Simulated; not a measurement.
The same atomization along the group O, S, Se.

Program: an electronic-structure code. Geometries: PBE0-D4/def2-TZVP. ΔE: electronic, gas phase. CBS: MP2 limit from def2 TZ/QZ plus the TZ coupled-cluster correction, frozen cores. Small cases extrapolate CCSD(T) itself. Functionals use def2-TZVPP. Open shells (•) are unrestricted, without spin–orbit coupling. Spin–orbit coupling would lower the free atoms: a little for C, O, S; clearly for Se. For Se outer-core shells are correlated without core-valence functions, so the limit isn't a true one: a few kJ/mol of doubt a bond, and 10 to 20 or more in all where bonds break to atoms. Scalar relativity is left out up to krypton.

| reaction | B97M-V (kJ/mol) | HF/CBS(def2) (kJ/mol) |
| --- | --- | --- |
| `C#COC` → 3 C• + 4 H• + O• | 3277 | 2315 |
| `C#CSC` → 3 C• + 4 H• + S• | 3188 | 2276 |
| `C#C[Se]C` → 3 C• + 4 H• + Se• | 3099 | 2204 |

Q: Give the CCSD(T)/CBS values in the same order. (An estimate is asked.)

A: The calculation gave: 3271, 3168, 3100 kJ/mol.

Largest T1 diagnostic: 0.012, for `C#COC`.

Extrapolated directly: `C#COC` → 3 C• + 4 H• + O•.

For atomizations the MP2-based limit and the directly extrapolated one differ by several kJ/mol either way, and by 10 to 25 for some Ge, Se and Sn compounds, so smaller differences from it don't rank the levels.

Wall times of runs on species here (8 atoms): PBE0-D4/def2-TZVPP single point (3 runs), 2.4 to 3.8 s each; B97M-V/def2-TZVPP single point (3 runs), 8.5 to 11 s each; CCSD(T)/def2-TZVPP single point (3 runs), 47 s to 1.8 min each; PBE0-D4/def2-TZVP vibrational analysis (2 runs), 93 s to 2.3 min each. They ran on 2 threads of Arm Neoverse V1 (where recorded). Some hosts were shared with other jobs. The program was a development build.
